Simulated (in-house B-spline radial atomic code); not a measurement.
RPA and G0W0 for Ac⁺, [Rn] 7s2, as one setting changes: the highest l of the empty states. Start: Hartree-Fock. A dash marks a level of low quasi-particle weight. Computed with an all-electron radial atomic-structure program (B-spline basis): all electrons, scalar-relativistic (spin-free one-electron X2C), finite nucleus, each spin shell either full or empty, empty states to the listed l with an (l + 1/2)⁻⁴ tail; G0W0 by contour deformation at full frequency.

Without the two-electron picture change, the correlation of inner shells comes somewhat too large for so heavy an element.

```csv
highest l of the empty states,RPA summed (Eh),RPA extrapolated (Eh),G0W0 level (eV)
5,-6.3589,-7.4975,7s -11.852
6,-6.7817,-7.5077,7s -11.850
7,-7.0132,-7.4863,7s -11.849
8,?,?,?
9,?,?,?
10,-7.2739,-7.4228,7s -11.848
11,-7.3056,-7.412,7s -11.848
```

(1) What belongs in the row for 9?

(2) What belongs in the row for 8?

Answers

(1) RPA summed (Eh): -7.2248; RPA extrapolated (Eh): -7.4382; G0W0 level (eV): 7s -11.848.

(2) RPA summed (Eh): -7.1458; RPA extrapolated (Eh): -7.4606; G0W0 level (eV): 7s -11.849.

Run times: 7 timed runs behind this needed 6.7 to 13 s of wall time each (median 9.9 s), on one thread (processor not recorded).
